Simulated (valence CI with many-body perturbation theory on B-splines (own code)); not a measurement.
**Energy levels of Th XX**

Computed by relativistic CI+MBPT: three valence electrons over a frozen Dirac-Fock core [Xe] 4f14, radial functions for each j: 7 s, 7 p, 8 d, 6 f, 4 g, 1 h, with the one-electron correlation potential Σ1, the two-electron term Σ2, the three-electron term Σ3, Breit, model QED; selected CI, second order for the rest, scaled by the run's own slope (own B-spline code, finite nucleus).

No measured spectrum was set against this ion. As an estimate, terms of the open shell hold to 2 to 4 % of their energy, and close levels can change places. Only levels of the ground parity were solved; by the run's estimate the other parity begins above the list, which can be wrong where configurations are misplaced.

Levels 1 to 19 of 19, with energies above the lowest level, (5d3/2^3) J=3/2. "Leading %" is the weight of the configuration and term that name the level; weights of strongly mixed levels are sums over their largest components and can fall short, so below about 35 % the name and the second component can differ from the true leading terms, or belong to a minority configuration. In the jj column 3d3/2^4 stands for four electrons in 3d with j = 3/2.

```
No.  Configuration  Term     J  E (cm⁻¹)  Leading %             Leading jj      g  Second component
  1            5d³    ⁴F   3/2       0.0         52         5d3/2^3 (96 %)  0.676       34 % 5d³ ²D
  2            5d³    ⁴F   5/2     56701         85   5d3/2^2 5d5/2 (98 %)  1.053       13 % 5d³ ²D
  3            5d³    ⁴P   3/2     67149         40   5d3/2^2 5d5/2 (97 %)  1.220       30 % 5d³ ²P
  4            5d³    ²G   7/2     72928         45   5d3/2^2 5d5/2 (93 %)  1.066       41 % 5d³ ⁴F
  5            5d³    ²H   9/2     74914         42   5d3/2^2 5d5/2 (98 %)  1.058       42 % 5d³ ²G
  6            5d³    ⁴P   1/2     75364         61   5d3/2^2 5d5/2 (99 %)  1.880       39 % 5d³ ²P
  7            5d³    ⁴P   5/2    108500         48   5d3/2^2 5d5/2 (87 %)  1.328       32 % 5d³ ²D
  8            5d³    ⁴F   7/2    129490         58   5d3/2 5d5/2^2 (96 %)  1.097       39 % 5d³ ²G
  9            5d³    ⁴F   9/2    136420         53   5d3/2 5d5/2^2 (95 %)  1.141       42 % 5d³ ²H
 10            5d³    ⁴P   3/2    143740         41   5d3/2 5d5/2^2 (99 %)  1.138       39 % 5d³ ²D
 11            5d³    ²P   1/2    148150         60   5d3/2 5d5/2^2 (99 %)  1.453       39 % 5d³ ⁴P
 12            5d³    ²D   5/2    152560         44   5d3/2 5d5/2^2 (87 %)  1.228       28 % 5d³ ⁴P
 13            5d³    ²H  11/2    152640        100  5d3/2 5d5/2^2 (100 %)  1.089                  
 14            5d³    ²D   5/2    163460         46   5d3/2 5d5/2^2 (96 %)  1.107       39 % 5d³ ²F
 15            5d³    ²F   7/2    166520         83   5d3/2 5d5/2^2 (97 %)  1.102       16 % 5d³ ²G
 16            5d³    ²D   3/2    194470         65   5d3/2 5d5/2^2 (84 %)  0.969       27 % 5d³ ²P
 17            5d³    ²G   9/2    208130         53         5d5/2^3 (97 %)  1.150       32 % 5d³ ⁴F
 18            5d³    ²D   3/2    231110         58         5d5/2^3 (84 %)  1.055       30 % 5d³ ²P
 19            5d³    ²D   5/2    247730         64         5d5/2^3 (93 %)  1.163       22 % 5d³ ²F
```

The ionisation energy to 5d² ³F2 of the next ion comes out as 452.68 eV (NIST: 451 ± 4 eV (theoretical)). All 19 levels together are meant to be complete up to 257640 cm⁻¹.

Timing: the calculation behind this took 65 s on one thread of Arm Neoverse V1. The host was shared with other jobs, which can slow a run.
